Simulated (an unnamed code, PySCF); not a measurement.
PySCF was given this input:
```python
from pyscf import gto, scf, dft

mol = gto.M(
    atom='''
C     0.67820005   -0.41699441    1.29444918
C     0.02857092   -0.02960167    0.02237235
C    -0.90329571   -1.12664449   -0.49435635
C     1.05588681    0.34741539   -1.04597549
N    -0.80498467    1.17133937    0.27104294
H     0.13254030   -0.98583015    2.02430752
H     1.56583299    0.09255802    1.62075569
H    -1.63236915   -1.39634447    0.26643342
H    -1.43433206   -0.77216324   -1.37336694
H    -0.33024515   -2.01216935   -0.75474050
H     0.54531946    0.71729722   -1.93074925
H     1.72006284    1.12597566   -0.67746316
H     1.65311761   -0.51991661   -1.31316773
H    -1.51135369    0.97099308    0.97128310
H    -0.22985286    1.93517531    0.61046915
''',
    basis='sto-3g',
    spin=1,
    verbose=4,
)

mf = dft.UKS(mol)
mf.xc = 'pbe0'
mf.grids.atom_grid = (99, 590)
mf.grids.prune = None
mf.kernel()
```

Problem. Write the same job for the unnamed code.

Solution. Several could match; the one computed here: 
Unnamed-code input:
```yaml
crystal:
  periodic: [false, false, false]
  atoms:
    - {symbol: C, position_ang: [0.67820005, -0.41699441, 1.29444918]}
    - {symbol: C, position_ang: [0.02857092, -0.02960167, 0.02237235]}
    - {symbol: C, position_ang: [-0.90329571, -1.12664449, -0.49435635]}
    - {symbol: C, position_ang: [1.05588681, 0.34741539, -1.04597549]}
    - {symbol: N, position_ang: [-0.80498467, 1.17133937, 0.27104294]}
    - {symbol: H, position_ang: [0.13254030, -0.98583015, 2.02430752]}
    - {symbol: H, position_ang: [1.56583299, 0.09255802, 1.62075569]}
    - {symbol: H, position_ang: [-1.63236915, -1.39634447, 0.26643342]}
    - {symbol: H, position_ang: [-1.43433206, -0.77216324, -1.37336694]}
    - {symbol: H, position_ang: [-0.33024515, -2.01216935, -0.75474050]}
    - {symbol: H, position_ang: [0.54531946, 0.71729722, -1.93074925]}
    - {symbol: H, position_ang: [1.72006284, 1.12597566, -0.67746316]}
    - {symbol: H, position_ang: [1.65311761, -0.51991661, -1.31316773]}
    - {symbol: H, position_ang: [-1.51135369, 0.97099308, 0.97128310]}
    - {symbol: H, position_ang: [-0.22985286, 1.93517531, 0.61046915]}
basis:
  gaussian:
    orbitals: STO-3G
hamiltonian:
  xc: pbe0
magnetization: {spin_polarized: true, initial_magnetization: 1}
accuracy: high
```

Both were run: PySCF gave -210.267074 Eh and the unnamed code -210.267074 Eh, 0.000 mEh apart.
